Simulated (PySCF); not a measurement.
Geometry:
```
atom   x (Å)   y (Å)   z (Å)
 Cr1   0.010  -0.016  -0.072
 Se2   0.002  -0.023   1.998
  F3   1.670  -0.021  -0.490
  F4   0.020   1.643  -0.494
  F5  -1.646  -0.008  -0.506
  F6   0.007  -1.671  -0.506
```

Geometry: PBE0-D3(BJ)/def2-SVP; GIAO shifts from PySCF 2.14, gas phase, non-relativistic, averaged over equivalent atoms.

At B3LYP/pcSseg-1 (pcSseg-2 on Cr) (182 basis functions, 45 s wall time on 1 thread of an AMD EPYC, shared host):
| atoms | δ (ppm) |
| --- | --- |
| Cr1 | 2384.9 |
| Se2 | 6331.2 |
| F3/F4/F5/F6 | 498.2 |

Shifts are taken against calculated references (same method and geometry level): CrO4 2- for 53Cr (-2841.46 ppm); 77Se (1680.17 ppm) vs Me2Se; CFCl3 for 19F (171.94 ppm).

Estimate the result of repeating the calculation with PBE0/pcSseg-1 (pcSseg-2 on Cr).

Answers


```
      atoms  δ at PBE0/pcSseg-1 (pcSseg-2 on Cr)  change
        Cr1                               2581.6  +196.7
        Se2                               6878.6  +547.4
F3/F4/F5/F6                                489.6    -8.6
```

Scale: CrO4 2- for 53Cr (σref -2892.95); 77Se (σref 1769.71) vs Me2Se; 19F (σref 177.25) against CFCl3 (reference shieldings calculated alike).

The largest change is at Se2 (selenium bonded to Cr). Cost: 182 basis functions, 72 s wall time on 1 thread of an AMD EPYC, shared host.

Relativistic effects, spin–orbit coupling among them, are left out; they matter for Se and for the light atoms bonded to it. Unscaled 19F shifts against computed CFCl3 carry errors that often reach 10 to 50 ppm.
